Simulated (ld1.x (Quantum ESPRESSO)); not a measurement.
# Pseudopotential generation for niobium (Nb): ultrasoft, LDA (PZ), scalar-relativistic.

ld1.x (Quantum ESPRESSO) 7.5 was run on this input:

```
&input
   title='Nb', zed=41., rel=1, dft='PZ', iswitch=3,
   config='[Kr] 4d4 4f-2 5s0.5 5p0',
   nld=4, rlderiv=2.65, eminld=-7.0, emaxld=5.0, deld=0.02
 /
 &inputp
   pseudotype=3, tm=.true., lloc=-1, rcloc=0.45,
   nlcc=.true.,
   file_pseudopw='Nb.UPF', file_wfcaegen='ae.wfc', file_wfcncgen='nc.wfc', file_beta='beta', file_chi='chi', file_wfcusgen='us.wfc'
 /
7
4S  1  0   2.00   0.00  1.50  1.55  0.0
5S  2  0   0.50   0.00  1.50  1.55  0.0
4P  2  1   6.00   0.00  0.45  0.55  0.0
5P  3  1   0.00   0.00  0.45  0.55  0.0
4D  3  2   4.00   0.00  2.00  2.45  0.0
4D  3  2   0.00   0.75  2.00  2.45  0.0
4F  4  3  -2.00   0.15  1.85  2.00  0.0
 &test
   configts(1)='4s2 4p6 4d4 5s0.5 5p0'
 /
```

Command:

```bash
ld1.x < Nb.in > Nb.out
```

Output (shortened: banner, matrices, multipoles, cross overlaps and the repeated all-electron block are left out):

```
[... start of the log left out ...]
     s(4D/4D) =  1.000000  <r> =   2.1355  <r2> =    5.6856  r(max) =   1.5090
     s(5S/5S) =  1.000000  <r> =   3.5002  <r2> =   13.9386  r(max) =   2.9637
     s(5P/5P) =  1.000000  <r> =   4.6115  <r2> =   24.3822  r(max) =   3.8533

     ------------------------ End of All-electron run ------------------------

     --------------------- Generating US pseudopotential ---------------------

      Generating local potential from pseudized AE potential:
      Matching radius rcloc =   0.4500

      Local pseudo, rcloc= 0.454 Estimated cut-off energy=   115.65 Ry

      Computing core charge for nlcc:

       r > 0.76 : true rho core
       r < 0.76 : rho core = a sin(br)/r    a=  23.73  b=   3.57

      Integrated core pseudo-charge :   6.43

      Wfc   4S  rcut= 1.509  Using Troullier-Martins method
      Wfc-us  4S rcutus= 1.547  Estimated cut-off energy=    21.70 Ry

      Wfc   5S  rcut= 1.509  Using Troullier-Martins method
      Wfc-us  5S rcutus= 1.547  Estimated cut-off energy=    39.38 Ry

      Wfc   4P  rcut= 0.454  Using Troullier-Martins method
      Wfc-us  4P rcutus= 0.555  Estimated cut-off energy=   404.01 Ry
      l=   1 integral=    0.000002925 r(ikk)     0.629032681

 %%%%%%%%%%%%%%%%%%%%%%%%%%%%%%%%%%%%%%%%%%%%%%%%%%%%%%%%%%%%%%%%%%%%%%%%%%%%%%
     Error in routine compute_chi (1):
     chi too large beyond r_c
 %%%%%%%%%%%%%%%%%%%%%%%%%%%%%%%%%%%%%%%%%%%%%%%%%%%%%%%%%%%%%%%%%%%%%%%%%%%%%%

     stopping ...
```

The run stopped because the function χ = (ε − T − V_loc)φ does not vanish beyond the cutoff radius.

The run took about 0.14 s on one core of a shared server CPU.
